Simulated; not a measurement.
Species: the rubidium ion Rb3+. Configuration: [Ar] 3d10 4s1.75 4p4.25 (fractional occupations, a model configuration).

Calculated with a radial shooting solver on a logarithmic mesh with Libxc functionals: Dirac Kohn-Sham, B86b exchange with PBE correlation, spin-unpolarised, spherical densities, point nucleus; open shells fill j = l - 1/2 first.

Energy parts (hartree):
| part | energy |
|---|---|
| total | -2979.14738 |
| kinetic | 3064.20316 |
| electron-nucleus | -7149.33013 |
| Hartree | 1206.19902 |
| exchange-correlation | -100.21943 |

Orbitals (lengths in bohr, moments of r in powers of bohr; r(max) is where P^2 peaks):
orbital  occ.  eigenvalue (hartree)   r(max)
1s1/2       2             -553.7094  0.02628
2s1/2       2             -75.10612   0.1496
2p1/2       2             -68.24429   0.1173
2p3/2       4             -66.00941   0.1207
3s1/2       2             -12.26632   0.4509
3p1/2       2              -9.80708   0.4405
3p3/2       4              -9.47093   0.4493
3d3/2       4              -5.16851   0.3914
3d5/2       6              -5.11131   0.3941
4s1/2    1.75              -2.35874    1.237
4p1/2       2              -1.74946    1.354
4p3/2    2.25              -1.70973    1.379

The highest occupied level is 4p3/2 at -46.524 eV. Summed over all electrons, <r^2> = 21.82 bohr^2, which gives a Langevin (diamagnetic) susceptibility term of -17.3 x 10^-6 cm^3/mol.

The run behind this needed 0.12 s of wall time on one thread (processor not recorded).
